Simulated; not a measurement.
Reactions of CH₅BF₂Si, SMILES `FB(F)C[SiH3]`.

Calculated with an electronic-structure code (gas phase, PBE0-D4/def2-TZVP geometries, no zero-point term in ΔE). CCSD(T)/CBS adds triple-zeta CCSD(T) − MP2 to the extrapolated MP2 energy (def2 sets, frozen cores). This one scheme is used for every species. Functionals use def2-TZVPP. One conformer a species, not always the lowest.

| reaction | CCSD(T)/CBS(def2) (kcal/mol) |
| --- | --- |
| `FB(F)C[SiH3]` + PH₃ → `[SiH3]P` + `CB(F)F` | -3.7 |
| `FB(F)C[SiH3]` + `N[SiH3]` → `FB(F)N[SiH3]` + `C[SiH3]` | ? |
| `FB(F)C[SiH3]` + `NC(=O)S` → `O=C(S)N[SiH3]` + `CB(F)F` | -12.1 |
| `FB(F)C[SiH3]` + `O[SiH2]F` → `F[SiH2]O[SiH3]` + `CB(F)F` | -23.6 |
| `FB(F)C[SiH3]` + `SB(Cl)Cl` → `FB(Cl)C[SiH3]` + `FB(S)Cl` | 2.7 |

**Question.** Fill in the missing values. (An estimate is asked.)

**Answer.** The program gave: `FB(F)C[SiH3]` + `N[SiH3]` → `FB(F)N[SiH3]` + `C[SiH3]`: -22.4 kcal/mol.

Largest T1 diagnostic: 0.015, for `NC(=O)S`.

Wall times of runs on species here: PBE0-D4/def2-TZVP vibrational analysis (11 runs), 8.5 s to 2.1 min each. They ran on 2 to 4 threads of Arm Neoverse V1 or Arm Neoverse V2 (where recorded). Some shared hosts; development build.
